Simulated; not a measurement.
The gradient vanishes at this geometry of WH6 (point group Oh).

```xyz
7

W      0.0000     0.0000     0.0000
H      0.0000     0.0000     1.7899
H      0.0000     0.0000    -1.7899
H      1.7899     0.0000     0.0000
H      0.0000     1.7899     0.0000
H     -1.7899     0.0000     0.0000
H      0.0000    -1.7899     0.0000
```
Charge 0, spin multiplicity 1.

Q: Minimum or saddle, according to MP2/def2-TZVP with def2 ECPs, restricted, no frozen orbitals?

A: Saddle of order 6, 2212i, 2212i, 2212i, 1837i cm⁻¹. Modes (cm⁻¹): 2212i, 2212i, 2212i, 1837i, 1837i, 1837i (the lowest ones). The lowest imaginary mode moves mainly H2, H3, H7, H5. Stepping along it and relaxing lowers the energy by 104.6 kcal/mol: the bonds are kept, in a shape that is six-coordinate with largest angles of 180° and 125° (that point against this one: H–W 1.69/1.77 against 1.79 Å; sorted bond angles differing by up to 55°), and the point group is then D2d (saddle of order 2, 324i, 324i cm⁻¹). Further pushes lead 33.9 kcal/mol lower still, to a minimum (same bonds, six-coordinate with largest angles of 119° and 119°; C5v). Another start of this set ends 0.76 kcal/mol lower than the final point (six-coordinate with largest angles of 118° and 118°; that end against this one: sorted bond angles differing by up to 48°; C3v). Spin–orbit coupling is left out, which matters for heavy atoms.
